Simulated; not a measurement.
Results of a calculation; reference values are marked as such.
Ionisation ladder of samarium, from Sm53+ to Sm61+. Each ion is in the ground configuration listed by NIST, and IE = E(next ion) - E(this ion), with E = 0 for the bare nucleus. Level of theory: scalar-relativistic Kohn-Sham, PBE, spin-polarised, spherical densities, finite nucleus; open shells are filled with parallel spins first (spin-orbit coupling, left out, can overturn this in heavy ions); Fermi nuclear charge, rms radius 5.0819 fm (a radial shooting solver on a logarithmic mesh with Libxc functionals).

species,configuration,E (hartree),"IE, Delta-SCF (eV)","IE, NIST (eV)",kind,error (eV)
Sm53+,[He] 2s2 2p5,-7109.9948,10961.5,10762,theory,+199.5
Sm54+,[He] 2s2 2p4,-6707.1667,11224.1,11060,theory,+164.1
Sm55+,[He] 2s2 2p3,-6294.6888,11580.5,11337,theory,+243.5
Sm56+,[He] 2s2 2p2,-5869.1150,11856.6,12264,theory,-407.4
Sm57+,[He] 2s2 2p1,-5433.3932,12128.2,12588,theory,-459.8
Sm58+,[He] 2s2,-4987.6890,13020.9,12992,theory,+28.9
Sm59+,[He] 2s1,-4509.1788,13288.8,13262.9,theory,+26.0
Sm60+,[He],-4020.8237,54136,53986.1,theory,+149.5
Sm61+,1s1,-2031.3762,55277,55214.3,theory,+62.3

Reference values: NIST Atomic Spectra Database (exp. = measured, semi-emp. = semi-empirical, theory = theoretical value adopted there). The ionisation energy per charge of the ion left behind rises most, in proportion, at Sm60+ ([He]), from 221.48 to 887.47 eV. Open shells are spherical and high-spin; term and fine-structure splittings are not resolved. Spin-orbit splitting is averaged out at the scalar-relativistic level.

Time and hardware: 9 timed runs behind this needed 0.01 to 1.9 s of wall time each (median 0.04 s), on one thread (processor not recorded).
